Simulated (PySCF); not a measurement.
Intended: silver atom (Ag), doublet (core potentials on Ag), HF/def2-TZVP run with PySCF.

The PySCF input:
```python
from pyscf import gto, scf

mol = gto.Mole()
mol.atom = '''
    Ag    0.000000    0.000000    0.000000
'''
mol.basis = '6-311g**'
mol.charge = 0
mol.spin = 1
mol.verbose = 4
mol.build()

mf = scf.UHF(mol)
mf.kernel()
```

It wrote (shortened):

```
Traceback (most recent call last):
  File "site-packages/pyscf/gto/basis/__init__.py", line 718, in load
  File "site-packages/pyscf/gto/basis/parse_nwchem.py", line 102, in load
pyscf.lib.exceptions.BasisNotFoundError: Basis set not found for Ag

During handling of the above exception, another exception occurred:

Traceback (most recent call last):
  File "site-packages/pyscf/gto/basis/__init__.py", line 737, in load
  File "site-packages/basis_set_exchange/api.py", line 246, in get_basis
KeyError: 'Element ag (Z=47) not found in basis 6-311g** version 0'

During handling of the above exception, another exception occurred:

Traceback (most recent call last):
  File "input.py", line 11, in <module>
  File "site-packages/pyscf/gto/mole.py", line 2563, in build
  File "site-packages/pyscf/gto/mole.py", line 458, in format_basis
  File "site-packages/pyscf/gto/mole.py", line 493, in converter
  File "site-packages/pyscf/gto/mole.py", line 486, in load
  File "site-packages/pyscf/gto/basis/__init__.py", line 740, in load
pyscf.lib.exceptions.BasisNotFoundError: Basis set not found for Ag in 6-311g**
```

Problem. Find the mistake and give the fix.

Solution. 6-311G** has no functions for one of the elements. The program stops before any SCF cycle: `pyscf.lib.exceptions.BasisNotFoundError: Basis set not found for Ag in 6-311g**`. Mend: use a set that covers all elements, such as def2-TZVP.
```diff
 '''
-mol.basis = '6-311g**'
+mol.basis = 'def2-tzvp'
+mol.ecp = {'Ag': 'def2-tzvp'}
 mol.charge = 0
```
The mended run converges to -146.11696 Eh.
